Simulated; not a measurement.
All-electron atom: Rf in [Rn] 5f14 6d2 7s2. Calculated with a radial shooting solver on a logarithmic mesh with Libxc functionals: scalar-relativistic Kohn-Sham, Slater X-alpha with alpha = 0.667, spin-polarised, spherical densities, finite nucleus; open shells are filled with parallel spins first (spin-orbit coupling, left out, can overturn this in heavy ions); Fermi nuclear charge, rms radius 5.95 fm (estimated from 0.836 A^(1/3) + 0.57 fm).

Unscreened Slater integrals over Kohn-Sham orbitals (cm^-1). They are taken over the spin-up orbitals.

\begin{tabular}{lr}
integral & value \\ \hline
F0(6d,6d) & 70490 \\
F2(6d,6d) & 34693 \\
F4(6d,6d) & 22238 \\
F0(6d,7s) & 64202 \\
G2(6d,7s) & 27164 \\
F0(6d,5f) & 93508 \\
F2(6d,5f) & 23402 \\
F4(6d,5f) & 11168 \\
G1(6d,5f) & 10452 \\
G3(6d,5f) & 8035.3 \\
G5(6d,5f) & 6101.9 \\
F0(6d,6p) & 88804 \\
F2(6d,6p) & 36905 \\
G1(6d,6p) & 37824 \\
G3(6d,6p) & 23325 \\
F0(7s,7s) & 60589 \\
F0(7s,5f) & 77813 \\
G3(7s,5f) & 3371.7 \\
F0(7s,6p) & 74992 \\
G1(7s,6p) & 7864.2 \\
F0(5f,5f) & 211160 \\
F2(5f,5f) & 104850 \\
F4(5f,5f) & 68696 \\
F6(5f,5f) & 50560 \\
F0(5f,6p) & 156230 \\
F2(5f,6p) & 65035 \\
G2(5f,6p) & 38449 \\
G4(5f,6p) & 28854 \\
F0(6p,6p) & 134760 \\
F2(6p,6p) & 73368 \\
\end{tabular}

Derived for the open shells (J is the average intra-shell exchange parameter used in DFT+U). 6d: Racah B = F2/49 - 5 F4/441 = 455.9 cm^-1, C = 35 F4/441 = 1765 cm^-1, C/B = 3.87, F4/F2 = 0.641, J = (F2 + F4)/14 = 4066 cm^-1.

Time and hardware: the calculation behind this took 0.31 s of wall time on one thread (processor not recorded).
